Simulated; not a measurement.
Reactions of C$_{6}$H$_{16}$F$_{2}$N$_{2}$Zr (`C[N](C)[Zr]([F])([F])[NH]C(C)(C)C`).

Computed with an electronic-structure code on PBE0-D4/def2-TZVP structures; ΔE is electronic, products minus reactants. CBS: MP2 limit from def2 TZ/QZ plus the TZ coupled-cluster correction, frozen cores. This one scheme is used for every species. DFT in def2-TZVPP. Elements past krypton have def2 core potentials. For I, Se, Zr outer-core shells are correlated without core-valence functions, which leaves a few kJ/mol of doubt a bond. Scalar relativity is left out up to krypton. Each species was taken in one conformer, which may not be the lowest. Close contacts that the SMILES don't draw, and that count in the energies: H···Zr 2.69 Å in `CC[N](C)[Zr]([F])([F])[N](C)CC`.

```
                                                                                   reaction  LDA (SPW92) (kJ/mol)  CCSD/CBS(def2) (kJ/mol)  revPBE-D4 (kJ/mol)
       `C[N](C)[Zr]([F])([F])[NH]C(C)(C)C` + H–F → `C[N](C)[Zr]([F])([F])[F]` + `CC(C)(C)N`                  -103                     -104                -106
                     `C[N](C)[Zr]([F])([F])[NH]C(C)(C)C` → `CC[N](C)[Zr]([F])([F])[N](C)CC`                    38                       43                  37
        `C[N](C)[Zr]([F])([F])[NH]C(C)(C)C` + HI → `C[N](C)[Zr]([F])([F])[I]` + `CC(C)(C)N`                   -85                      -96                 -86
        `C[N](C)[Zr]([F])([F])[NH]C(C)(C)C` + H–F → `CC(C)(C)[NH][Zr]([F])([F])[F]` + `CNC`                  -107                     -110                -107
`C[N](C)[Zr]([F])([F])[NH]C(C)(C)C` + `C[SeH]` → `C[Se][Zr]([F])([F])[N](C)C` + `CC(C)(C)N`                   -25                      -28                 -29
```

(1) Give the CCSD(T)/CBS values in the same order. (Estimate.)

Largest T1 diagnostic: 0.016, for `C[N](C)[Zr]([F])([F])[F]`.

Answers

(1) The program gave: -98, 43, -93, -103, -29 kJ/mol.

Wall-clock times of runs on species here (2 to 27 atoms): revPBE-D4/def2-TZVPP single point (11 runs), 0.15 to 9 s each on 2 to 11 threads, plus one NVIDIA H100 GPU for 6 of the runs; PBE0-D4/def2-TZVP vibrational analysis (7 runs), 1.2 s to 5.1 min each on 2 to 4 threads, plus one NVIDIA H100 GPU for 2 of the runs. The processor was AMD EPYC 7R13 (where recorded). Some hosts and some GPUs were shared, so the times are rough. The program was a development build.
